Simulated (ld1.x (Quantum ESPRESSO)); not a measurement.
**Scattering properties, PAW potential for Cm**

| Item | Value |
| --- | --- |
| Element | Cm (Z = 96) |
| Generator | ld1.x (Quantum ESPRESSO) 7.5 |
| Type | PAW |
| Functional | LDA (PZ) |
| Relativity | scalar-relativistic |
| Frozen core | [Xe] 4f14 |
| Valence charge | 28 |
| Reference configuration | 5d10 5f7 6s2 6p6 6d0 7s0 7p0 (charge +3) |
| Partial waves | 6s (bound): rcut 1.90, rcutus 2.45 bohr; 7s (bound, empty): rcut 1.90, rcutus 2.45 bohr; 6p (bound): rcut 2.25, rcutus 2.80 bohr; 7p (bound, empty): rcut 2.25, rcutus 2.80 bohr; 5d (bound): rcut 1.05, rcutus 1.30 bohr; 6d (bound, empty): rcut 1.05, rcutus 1.30 bohr; 5f (bound): rcut 1.10, rcutus 1.30 bohr; 5f channel at -1.55 Ry: rcut 1.10, rcutus 1.30 bohr |
| Local potential | all-electron potential smoothed inside 2.15 bohr (lloc = -1) |
| Core correction | Bessel-smoothed model core inside 0.94 bohr |
| Augmentation charge | BESSEL, radius 0.85 bohr |

The phase is arctan(r·u′/u) with u = r·R(r), unwrapped; energies in Ry, scanned from -13 to 5 Ry. A pole is an energy at which the radial function vanishes at the test radius. The pseudo phase is shifted by a multiple of π to meet the all-electron one at the reference energy, and phase errors are pseudo minus all-electron; the curves can meet again beyond the range given. Levels narrower than the energy grid can be missing from the lists of poles.

Problem. For each channel, where are the poles, and over which energies does the pseudopotential scatter like the atom?

Solution.

| channel | radius (bohr) | reference energy (Ry) | poles, all-electron | poles, pseudo | unbroken range about the reference energy with phases within 0.05 rad | phase error 1 Ry above the reference energy (rad) |
| --- | --- | --- | --- | --- | --- | --- |
| s | 3.06 | -1.72 | -5.88, 0.21 | -5.88, 0.20 | below 3.1 | -0.000 |
| p | 3.06 | -1.21 | -3.54, 2.00 | -3.54, 1.96 | -10.0 to 4.8 | -0.005 |
| d | 3.06 | -1.72 | -1.05, 4.64 | -1.05, 4.77 | below 1.3 | +0.000 |
| f | 3.06 | -2.27 | -2.23, 1.91 | -2.23, 1.92 | below 4.3 | -0.000 |

The ghost test of this file was not conclusive. Its overlap operator is not positive definite in a basis up to 400 Ry (lowest eigenvalue p -0.08), so the file is unfit for use: the generalised eigenproblem breaks down once the basis is large enough, and its test numbers describe a broken file.

Phases in the f channel:

```json
{"E (Ry)": "-13.00", "all-electron": "1.476", "pseudo": "1.476"}
{"E (Ry)": "-12.52", "all-electron": "1.474", "pseudo": "1.474"}
{"E (Ry)": "-12.04", "all-electron": "1.472", "pseudo": "1.472"}
{"E (Ry)": "-11.56", "all-electron": "1.470", "pseudo": "1.470"}
{"E (Ry)": "-11.08", "all-electron": "1.468", "pseudo": "1.468"}
{"E (Ry)": "-10.60", "all-electron": "1.465", "pseudo": "1.465"}
{"E (Ry)": "-10.12", "all-electron": "1.462", "pseudo": "1.462"}
{"E (Ry)": "-9.64", "all-electron": "1.459", "pseudo": "1.459"}
{"E (Ry)": "-9.16", "all-electron": "1.456", "pseudo": "1.456"}
{"E (Ry)": "-8.68", "all-electron": "1.452", "pseudo": "1.452"}
{"E (Ry)": "-8.20", "all-electron": "1.448", "pseudo": "1.448"}
{"E (Ry)": "-7.72", "all-electron": "1.444", "pseudo": "1.444"}
{"E (Ry)": "-7.24", "all-electron": "1.439", "pseudo": "1.439"}
{"E (Ry)": "-6.76", "all-electron": "1.434", "pseudo": "1.434"}
{"E (Ry)": "-6.28", "all-electron": "1.428", "pseudo": "1.428"}
{"E (Ry)": "-5.80", "all-electron": "1.421", "pseudo": "1.421"}
{"E (Ry)": "-5.32", "all-electron": "1.412", "pseudo": "1.412"}
{"E (Ry)": "-4.84", "all-electron": "1.402", "pseudo": "1.402"}
{"E (Ry)": "-4.36", "all-electron": "1.390", "pseudo": "1.390"}
{"E (Ry)": "-3.88", "all-electron": "1.375", "pseudo": "1.375"}
{"E (Ry)": "-3.40", "all-electron": "1.353", "pseudo": "1.353"}
{"E (Ry)": "-2.92", "all-electron": "1.318", "pseudo": "1.318"}
{"E (Ry)": "-2.44", "all-electron": "1.163", "pseudo": "1.163"}
{"E (Ry)": "-1.96", "all-electron": "-1.796", "pseudo": "-1.796"}
{"E (Ry)": "-1.48", "all-electron": "-1.895", "pseudo": "-1.895"}
{"E (Ry)": "-1.00", "all-electron": "-2.026", "pseudo": "-2.026"}
{"E (Ry)": "-0.52", "all-electron": "-2.349", "pseudo": "-2.349"}
{"E (Ry)": "-0.04", "all-electron": "-3.415", "pseudo": "-3.416"}
{"E (Ry)": "0.44", "all-electron": "-4.275", "pseudo": "-4.275"}
{"E (Ry)": "0.92", "all-electron": "-4.528", "pseudo": "-4.528"}
{"E (Ry)": "1.40", "all-electron": "-4.640", "pseudo": "-4.640"}
{"E (Ry)": "1.88", "all-electron": "-4.709", "pseudo": "-4.708"}
{"E (Ry)": "2.36", "all-electron": "-4.763", "pseudo": "-4.762"}
{"E (Ry)": "2.84", "all-electron": "-4.815", "pseudo": "-4.813"}
{"E (Ry)": "3.32", "all-electron": "-4.880", "pseudo": "-4.876"}
{"E (Ry)": "3.80", "all-electron": "-4.986", "pseudo": "-4.975"}
{"E (Ry)": "4.28", "all-electron": "-5.241", "pseudo": "-5.198"}
{"E (Ry)": "4.76", "all-electron": "-6.303", "pseudo": "-6.078"}
```

Timing: the calculation behind this took 1.5 s on one thread (processor not recorded).
